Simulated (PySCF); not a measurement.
Unrelated species, one level of theory. Method: TDDFT CAM-B3LYP/def2-SVPD, vertical, gas phase, core orbitals frozen in the response in PySCF. Geometries: PBE0-D3(BJ)/def2-SVP; one conformer of each isolated species. Triplets are in the Tamm–Dancoff approximation.

Question: Rank by computed lowest singlet excitation energy, highest first.
A. `[C@@](CF)(OC)(CCCl)C`
B. `CC(=S)[SiH2][SiH3]`
C. `[H][Al]([H])[CH2]C(C)C`
D. `C[Si](F)(F)F`

Answer: D (9.63 eV), A (7.31 eV), C (4.90 eV), B (2.14 eV).

```tsv
SMILES	S1 (eV)	LUMO (eV)	gap (eV)	first f ≥ 0.01 (nm)	f (S1)	S1 mainly
C[Si](F)(F)F	9.63	0.70	12.83	129	0.167	H→L (96%)
CO[C@](C)(CF)CCCl	7.31	1.03	10.18	154	0.002	H→L (59%)
[H][Al]([H])[CH2]C(C)C	4.90	-0.42	8.43	174	0.000	H→L (97%)
CC(=S)[SiH2][SiH3]	2.14	-1.41	6.32	246	0.000	H→L (99%)
```

H and L stand for HOMO and LUMO.

- `C[Si](F)(F)F`: Löwdin shares by element: HOMO carbon 40%, silicon 18%, fluorine 18% or more (atoms not listed hold the other 23%); LUMO silicon 43%, carbon 20%, hydrogen 14% or more (atoms not listed hold the other 23%).
- `CO[C@](C)(CF)CCCl`: Löwdin shares by element: HOMO oxygen 51%, carbon 24% or more (atoms not listed hold the other 26%); LUMO carbon 21% or more, chlorine 11%, hydrogen 8% or more (atoms not listed hold the other 60%).
- `[H][Al]([H])[CH2]C(C)C`: Löwdin shares by element: HOMO carbon 48% or more, aluminium 22%, hydrogen 6% or more (atoms not listed hold the other 24%); LUMO aluminium 55%, hydrogen 19% or more, carbon 8% or more (atoms not listed hold the other 18%).
- `CC(=S)[SiH2][SiH3]`: S1 has the pattern of n→π* at C=S.

Time and hardware: 4 timed runs behind this (TDDFT CAM-B3LYP/def2-SVPD; inputs of 8 to 21 atoms) needed 17 s to 9.7 min of wall time each, on one thread of AMD EPYC 9R45 or Arm Neoverse V2 (where recorded). Some hosts were shared with other jobs, which can slow a run.
